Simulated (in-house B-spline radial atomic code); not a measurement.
**RPA and G0W0 on PBEsol: At VIII (At7+)**

Configuration [Xe] 4f14 5d10, mean-field start PBEsol. Computed with a B-spline radial code for spherical atoms: all electrons, scalar-relativistic (spin-free one-electron X2C), finite nucleus, each spin shell either full or empty, empty states to l = 9 with an (l + 1/2)⁻⁴ tail; G0W0 by contour deformation at full frequency.

Without the two-electron picture change, the correlation of inner shells comes somewhat too large for so heavy an element.

Command:
```bash
python run_gw.py task.json out
```
Settings (radii: box in bohr, nucleus in fm):
```
Z                        85
electrons                78
configuration            [Xe] 4f14 5d10
hamiltonian              x2c
method                   pbesol
lmax                     9
rms_radius               5.53912
spin_polarised           False
box_radius               8.41
intervals                65
```

Time taken, with all properties: 4.9 s on 1 thread of Arm Neoverse V1, with other jobs on the host.

Energies (hartree):

```tsv
term	value
mean-field total	-22856.22883
Hartree-Fock functional on these orbitals	-22856.50039
direct second order	-8.0028
second-order exchange	1.9825
SOSEX correction	1.8853
```

Question: What is the RPA correlation energy, and what remains with SOSEX?

Answer: RPA gives -7.1452 hartree (-2.49 eV per electron); RPA + SOSEX gives -5.2599, and the second-order doubles -6.0203 hartree (no singles). SOSEX takes back 26 % of the RPA value.

Quasi-particle levels (eV):

```json
{"level": "5d", "occupied": "yes", "mean field": "-123.06", "Σx - vxc": "-10.17", "Σc": "?", "QP weight": "?", "G0W0": "?"}
{"level": "4f", "occupied": "yes", "mean field": "-280.50", "Σx - vxc": "-29.85", "Σc": "9.44", "QP weight": "0.902", "G0W0": "-300.91"}
{"level": "6s", "occupied": "no", "mean field": "-94.02", "Σx - vxc": "9.18", "Σc": "-2.76", "QP weight": "0.978", "G0W0": "-87.61"}
```

G0W0 = mean field + (Σx - vxc) + Σc, with Σc (partial-wave tail included) taken at the quasi-particle energy. Only the outer levels were computed. Levels of low weight are left out.

Question: Where does G0W0 put 5d?

Answer: At -133.61 eV, with Σc = -0.37 eV and a quasi-particle weight of 0.965. The tabulated removal energy is 130.1 ± 2.1 eV (NIST, tabulated theory); the calculation leaves out spin-orbit coupling, Breit and QED terms, and what these don't explain is the method's own error.
